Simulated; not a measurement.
Reactions of C$_{2}$H$_{6}$OSSi, SMILES `O=C[SiH2]CS`.

Isolated molecules relaxed with PBE0-D4/def2-TZVP; ΔE leaves out vibrations. CCSD(T)/CBS adds triple-zeta CCSD(T) − MP2 to the extrapolated MP2 energy (def2 sets, frozen cores). This one scheme is used for every species. Functionals use def2-TZVPP. For Ga outer-core shells are correlated without core-valence functions, which leaves a few kJ/mol of doubt a bond. Scalar relativity is left out up to krypton. One conformer a species, not always the lowest.

```json
{"reaction": "`O=C[SiH2]CS` + `OCCO[SiH3]` → `O=C[SiH2]O[SiH3]` + `OCCCS`", "CCSD(T)/CBS(def2) (kJ/mol)": "-151"}
{"reaction": "`O=C[SiH2]CS` + `OB[SiH3]` → `O=C[SiH2]BO` + `[SiH3]CS`", "CCSD(T)/CBS(def2) (kJ/mol)": "-16"}
{"reaction": "`O=C[SiH2]CS` + `O[SiH3]` → `O=C[SiH2]O[SiH3]` + CH₃SH", "CCSD(T)/CBS(def2) (kJ/mol)": "?"}
{"reaction": "`O=C[SiH2]CS` + `C[CH2][GaH][NH2]` → `[NH2][GaH][SiH2]C=O` + `CCCS`", "CCSD(T)/CBS(def2) (kJ/mol)": "-2"}
{"reaction": "`O=C[SiH2]CS` + `F[SiH2][SiH2]S` → `SC[SiH2]S` + `O=C[SiH2][SiH2]F`", "CCSD(T)/CBS(def2) (kJ/mol)": "-4"}
```

Fill in the missing values. (Best estimate.)

Computed: `O=C[SiH2]CS` + `O[SiH3]` → `O=C[SiH2]O[SiH3]` + CH₃SH: -111.5 kJ/mol.

Largest T1 diagnostic: 0.017, for `O=C[SiH2]BO`.

Wall-clock times of runs on species here (6 to 13 atoms): PBE0-D4/def2-TZVPP single point (15 runs), 0.35 to 4.7 s each; CCSD(T)/def2-TZVPP single point (15 runs), 1.4 s to 6.8 min each. They ran on 2 to 4 threads of various Arm Neoverse and Intel Xeon processors (where recorded). Some hosts were shared, so the times are rough. The program was a development build.
